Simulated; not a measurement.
Values are calculated unless marked as measured or tabulated.
Isoelectronic series with 44 electrons, all held in the configuration [Kr] 4d8, which need not be the ground one along the series. Code: a radial shooting solver on a logarithmic mesh with Libxc functionals. Model: scalar-relativistic Kohn-Sham, PBEsol, spin-polarised, spherical densities, point nucleus; open shells are filled with parallel spins first (spin-orbit coupling, left out, can overturn this in heavy ions). Total energies (hartree) and mean radii <r> (bohr) (* marks an orbital that is empty in some or all of the ions):

ion    E (hartree)  5p up*  5s down*  5s up*  4d down   4d up
Ba12+   -8087.9131   1.424     1.334   1.329   0.7507  0.7496
Gd20+  -11114.8699   1.045    0.9950  0.9927   0.5701  0.5696
Hf28+  -14699.1432  0.8314    0.7955  0.7942   0.4622  0.4619
Hg36+  -18881.9507  0.6912    0.6611  0.6602   0.3893  0.3891
Cm52+  -29287.7865  0.5155    0.4871  0.4866   0.2959  0.2958
Rf60+  -35701.9602  0.4561    0.4260  0.4256   0.2640  0.2639
Cn68+  -43142.2994  0.4081    0.3747  0.3744   0.2380  0.2380

Estimate the row of Ra44+.

Answer. E (hartree) -23718.9909; 5p up* 0.5910; 5s down* 0.5629; 5s up* 0.5623; 4d down 0.3363; 4d up 0.3362.

Run times: 8 timed runs behind this needed 0.22 to 0.29 s of wall time each (median 0.26 s), on one thread (processor not recorded).
